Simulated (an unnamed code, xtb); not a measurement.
Molecule: bromo(trimethyl)silane, C₃H₉BrSi, charge 0, multiplicity 1. SMILES: C[Si](C)(C)Br

Atoms: C1, Si2, C3, C4, Br5, H6, H7, H8, H9, H10, H11, H12, H13, H14. Bonds: C1-Si2, C1-H6, C1-H7, C1-H8, Si2-C3, Si2-C4, Si2-Br5, C3-H9, C3-H10, C3-H11, C4-H12, C4-H13, C4-H14.

Optimised bond lengths (Å) and angles (degrees) at several levels: GFN2-xTB with xtb; B3LYP-D3(BJ)/def2-TZVP with the unnamed code; wB97X-V/def2-TZVP with the unnamed code.

```tsv
coordinate	GFN2-xTB	B3LYP-D3(BJ)/def2-TZVP	wB97X-V/def2-TZVP
C1-Si2	1.898	1.867	?
C1-H6	1.087	1.091	?
C1-H7	1.086	1.093	?
Si2-C3	1.897	1.867	?
Si2-Br5	2.258	2.265	?
Si2-C1-H6	111.3	111.0	111.0
Si2-C1-H7	111.2	110.2	?
```

**Question.** Complete the blanks.

**Answer.** 
- C1-Si2, wB97X-V/def2-TZVP: 1.865
- C1-H6, wB97X-V/def2-TZVP: 1.094
- C1-H7, wB97X-V/def2-TZVP: 1.096
- Si2-C3, wB97X-V/def2-TZVP: 1.865
- Si2-Br5, wB97X-V/def2-TZVP: 2.248
- Si2-C1-H7, wB97X-V/def2-TZVP: 110.3
